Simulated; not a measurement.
Reaction (cleavage of the Si–Zn bond): `C[SiH](F)[ZnH]` + `[OH][AlH2]` → `C[SiH](F)[O][AlH2]` + `[ZnH2]`

Computed with an electronic-structure code on PBE0-D4/def2-TZVP structures; ΔE is electronic, products minus reactants. CBS: MP2 limit from def2 TZ/QZ plus the TZ coupled-cluster correction, frozen cores. This one scheme is used for every species. Functionals use def2-TZVPP. B3LYP here is the variant with VWN-RPA as its local correlation; programs differ in this. Scalar relativity is left out up to krypton. One conformer a species, not always the lowest.

| level | ΔE (kJ/mol) |
| --- | --- |
| PBE-D4 | -111.9 |
| B3LYP-D4 | -135.2 |
| ωB97X-V | -135.5 |
| ωB97M-V | -137.1 |
| PBE0 | -120.6 |
| B3LYP | -131.0 |
| CCSD(T)/def2-TZVPP | -140.6 |
| MP2/def2-QZVPP | -141.6 |

**Question.** What does CCSD(T)/CBS give? (An estimate is asked.)

**Answer.** The program gave: -135.4 kJ/mol. The listed levels differ from it by 23.5, 0.2, -0.1, -1.7, 14.8, 4.4, -5.2, -6.2 kJ/mol.

Largest T1 diagnostic among the species: 0.016.

The D4 term adds −4.2 kJ/mol with B3LYP and −2.4 kJ/mol with PBE0; it sums over pairs of atoms, weighted by their polarisabilities, and B3LYP, whose exchange is more repulsive, gets the larger term. From PBE to PBE0 (25 % exact exchange), in def2-TZVPP and without D4, ΔE moves by −11.5 kJ/mol. In def2-TZVPP, CCSD(T) changes the Hartree–Fock value by +20.6 kJ/mol (the triples alone add +2.9 kJ/mol) and MP2 changes it by +17.4 kJ/mol.

CCSD(T)/CBS has its own doubt, a few kJ/mol, so smaller differences from it don't rank the levels.

Wall times of runs on species here (3 to 11 atoms): PBE-D4/def2-TZVPP single point (4 runs), 0.7 to 2 s each on 2 to 4 threads; B3LYP-D4/def2-TZVPP single point (4 runs), 0.85 to 3.8 s each on 2 to 4 threads; MP2/def2-QZVPP single point, 16 s on 4 threads; CCSD(T)/def2-TZVPP single point (2 runs), 2.9 s to 2 min each on 2 to 4 threads. The processor was Arm Neoverse V2 (where recorded). Some hosts were shared, and the program was a development build.
